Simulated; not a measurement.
C3H6NO, charge -1, singlet, at a GFN2-xTB geometry (a state made from the parent by changing its charge) (a gas-phase anion, which may not be bound at this level). Base run: B3LYP/pcseg-1.

Here is a job for the program.
Input:
```yaml
crystal:
  periodic: [false, false, false]
  atoms:
    - {symbol: C, position_ang: [1.68678221, 0.21314574, 0.65916196]}
    - {symbol: N, position_ang: [0.86604751, 0.17831279, -0.50906483]}
    - {symbol: C, position_ang: [-0.41382193, -0.03249185, -0.40533922]}
    - {symbol: C, position_ang: [-1.05535218, -0.24901180, 1.01067018]}
    - {symbol: O, position_ang: [-1.19631131, -0.07727403, -1.37673486]}
    - {symbol: H, position_ang: [2.71967442, 0.40255005, 0.33823594]}
    - {symbol: H, position_ang: [1.41786124, 1.01337408, 1.37726262]}
    - {symbol: H, position_ang: [1.69410002, -0.73363008, 1.23528212]}
    - {symbol: H, position_ang: [-2.12635481, -0.40896430, 0.89505727]}
    - {symbol: H, position_ang: [-0.88923513, 0.62520468, 1.64312005]}
    - {symbol: H, position_ang: [-0.61353639, -1.11838423, 1.50141710]}
basis:
  gaussian:
    orbitals: pcseg-1.json
hamiltonian:
  xc: b3lyp
total_charge: -1
```
The basis file holds pcseg-1 in the JSON format of the Basis Set Exchange.

Variants of this job, named by their change:

```csv
change,ΔE vs base (mEh)
base,0.000
"point_charge = charge:1.0 position_ang:-3.0624, -4.4584, 1.4636",-90.390
lower_state_search = off,0.000
"final_grid = 14, 28, 59",0.000
lower_state_search = light,0.000
fitting.mean_field = cc-pVTZ-JKFIT,-0.073
lower_state_search = full,0.000
fitting.mean_field = def2-universal-JKFIT,-0.072
"final_grid = 4, 8, 17",___
accuracy = high,-0.007
"final_grid = 10, 20, 41",0.000
```

### Question
Complete the blanks.

### Answer

- final_grid = 4, 8, 17, ΔE vs base (mEh): 0.451

A gas-phase anion may not be bound at this level; its values then depend on the basis.
